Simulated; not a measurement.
Reaction (formal exchange of groups at the Al–Si bond): `C=[N][AlH][SiH3]` + `C#CS` → `C=[N][AlH][SH]` + `C#C[SiH3]`

Calculated with an electronic-structure code (gas phase, PBE0-D4/def2-TZVP geometries, no zero-point term in ΔE). CBS: MP2 limit from def2 TZ/QZ plus the TZ coupled-cluster correction, frozen cores. This one scheme is used for every species. DFT in def2-TZVPP. HSE06 is defined as in plane-wave codes. Each species was taken in one conformer, which may not be the lowest.

Is it downhill or uphill in electronic energy at CCSD(T)/CBS, and by how much? (An estimate is asked.)

The calculation gave: Downhill: ΔE = -186.1 kJ/mol.

What do these levels give: LDA (SPW92), BLYP-D4, PBE0-D4, HSE06-D4, PBE, BLYP, r2SCAN, r2SCANh, HSE06, CCSD(T)/def2-SVP, HF/def2-TZVPP, MP2/CBS(def2)? (An estimate is asked.)

Computed: LDA (SPW92) -147.5, BLYP-D4 -166.2, PBE0-D4 -164.4, HSE06-D4 -164.2, PBE -152.8, BLYP -165.7, r2SCAN -174.6, r2SCANh -176.8, HSE06 -164.2, CCSD(T)/def2-SVP -173.4, HF/def2-TZVPP -202.3, MP2/CBS(def2) -196.0 kJ/mol.

Largest T1 diagnostic among the species: 0.015.

In def2-TZVPP, CCSD(T) changes the Hartree–Fock value by +19.5 kJ/mol (the triples alone add +2.9 kJ/mol) and MP2 changes it by +9.5 kJ/mol. Leaving LDA and LC-ωPBE aside and taking each functional with its dispersion term where it has one, the values, not all of them listed here, spread over 33.8 kJ/mol, from BHLYP-D4 to PBE-D4. LDA lies +5.2 kJ/mol from PBE without D4. From r2SCAN to r2SCAN0 (25 % exact exchange), in def2-TZVPP and without D4, ΔE moves by −5.0 kJ/mol.

Wall times of runs on species here (5 to 10 atoms): CCSD(T)/def2-SVP single point (4 runs), 0.6 to 3.3 s each; PBE-D4/def2-TZVPP single point (4 runs), 0.85 to 2.6 s each; LC-wPBE/def2-TZVPP single point (2 runs), 2.5 to 2.7 s each; PBE0-D4/def2-TZVP vibrational analysis (4 runs), 29 s to 2.1 min each. They ran on 2 threads of AMD EPYC 7B13 or Intel Xeon 6975P-C (where recorded). Some hosts were shared with other jobs. The program was a development build.
